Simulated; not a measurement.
Calculated with an electronic-structure code (gas phase, PBE0-D4/def2-TZVP geometries, no zero-point term in ΔE). CCSD(T)/CBS adds triple-zeta CCSD(T) − MP2 to the extrapolated MP2 energy (def2 sets, frozen cores). This one scheme is used for every species. DFT in def2-TZVPP. One conformer a species, not always the lowest.

`C=CCC(=O)O` + `BN[SiH3]` → `BN([SiH3])CC=C` + `O=CO`  (substitution at a C–C bond)

`C=CCC(=O)O`:

```xyz
12

C     0.067    0.706   -2.057
C     0.542    0.533   -0.834
C    -0.313    0.354    0.374
C     0.121   -0.798    1.240
O     1.186   -1.347    1.199
O    -0.839   -1.138    2.117
H    -1.000    0.716   -2.259
H     0.728    0.844   -2.904
H     1.614    0.511   -0.663
H    -0.260    1.243    1.017
H    -1.367    0.234    0.114
H    -0.479   -1.857    2.655
```

`BN[SiH3]`:

Z-matrix (Å, degrees):
```
Si
N 1 1.745
H 1 1.487 2 110.4
H 1 1.480 2 107.6 3 -120.5
H 1 1.487 2 110.4 3 119.0
B 2 1.399 1 126.7 3 120.4
H 2 1.011 1 116.7 3 -59.6
H 6 1.198 2 119.6 1 -180.0
H 6 1.198 2 119.0 1 -0.0
```

`BN([SiH3])CC=C`:

Cartesian coordinates in Å:
```
B 0.607 2.074 0.832
N 0.060 0.815 0.578
Si -1.677 0.568 0.488
C 0.907 -0.356 0.332
C 0.725 -0.902 -1.048
C 0.325 -2.137 -1.314
H -0.124 3.004 1.017
H 1.800 2.201 0.859
H -1.994 -0.731 1.141
H -2.158 0.513 -0.917
H -2.342 1.683 1.199
H 1.946 -0.050 0.481
H 0.683 -1.140 1.064
H 0.932 -0.209 -1.861
H 0.209 -2.491 -2.332
H 0.101 -2.841 -0.518
```

`O=CO`:

Z-matrix (Å, degrees):
```
C
O 1 1.194
O 1 1.335 2 125.1
H 1 1.099 2 125.1 3 -180.0
H 3 0.969 1 107.3 2 0.0
```

```tsv
level	ΔE (kcal/mol)
ωB97X-V	13.2
ωB97M-V	13.3
BLYP	13.6
HF/CBS(def2)	16.3
```

What does CCSD(T)/CBS give? (Estimate.)

The program gave: +12.7 kcal/mol. The listed levels differ from it by 0.5, 0.6, 0.9, 3.6 kcal/mol.

Largest T1 diagnostic among the species: 0.016.

In def2-TZVPP, CCSD(T) changes the Hartree–Fock value by −4.1 kcal/mol (the triples alone add −0.8 kcal/mol) and MP2 changes it by −4.5 kcal/mol. At CCSD(T), def2-SVP lies −1.1 kcal/mol from the extrapolated value and def2-TZVPP −0.4 kcal/mol.

CCSD(T)/CBS has its own doubt, a few kJ/mol and more with outer-core shells, so smaller differences from it don't rank the levels.

Wall-clock times of runs on species here (5 to 16 atoms): PBE0-D4/def2-TZVPP single point (4 runs), 1 to 3 s each; CCSD(T)/def2-SVP single point (4 runs), 0.65 to 9 s each; B97M-V/def2-TZVPP single point (4 runs), 3.7 to 9.5 s each; wB97M-V/def2-TZVPP single point (4 runs), 3.9 to 11 s each; PBE0-D4/def2-TZVP vibrational analysis (4 runs), 32 s to 2.9 min each; CCSD(T)/def2-TZVPP single point (4 runs), 11 s to 6.2 min each. They ran on 2 to 4 threads of various AMD EPYC and Arm Neoverse processors. The hosts were shared, and the program was a development build.
